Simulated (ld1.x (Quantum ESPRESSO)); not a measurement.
# Building the PAW potential for antimony (BLYP, fully relativistic).

* Element: antimony (Sb)
* Generator: ld1.x (Quantum ESPRESSO) 7.5
* Type: PAW
* Functional: BLYP
* Relativity: fully relativistic
* Frozen core: [Kr] 4d10
* Valence charge: 5
* Reference configuration: 5s2 5p3
* Partial waves: 5s (bound): rcut 1.50, rcutus 1.80 bohr; 5s channel at 0.25 Ry: rcut 1.50, rcutus 1.80 bohr; 5p (bound): rcut 1.55, rcutus 1.70 bohr; 5p channel at 0.6 Ry: rcut 1.55, rcutus 1.70 bohr
* Local potential: all-electron potential smoothed inside 1.55 bohr (lloc = -2)
* Core correction: a·sin(br)/r model core inside 1.70 bohr
* Augmentation charge: BG, radius 1.50 bohr

Open shells are filled in proportion to 2j + 1 (rel_dist='average').

All-electron outer shells of the reference configuration (BLYP, scalar-relativistic, ld1.x):

```tsv
shell	level (eV)	outermost node (bohr)	outermost maximum (bohr)
4p	-101.50	0.39	0.76
4d	-33.28	0.38	0.84
5s	-12.73	0.95	1.88
5p	-4.69	1.04	2.32
```

Is a potential produced?

No. ld1.x (Quantum ESPRESSO) 7.5 stopped with "new_paw_hamiltonian: negative rho": the spherical valence density built from the smooth waves and the augmentation charge turned negative at some radius.

A run of the calculation behind this lasted 0.75 s of wall time on one thread (processor not recorded).
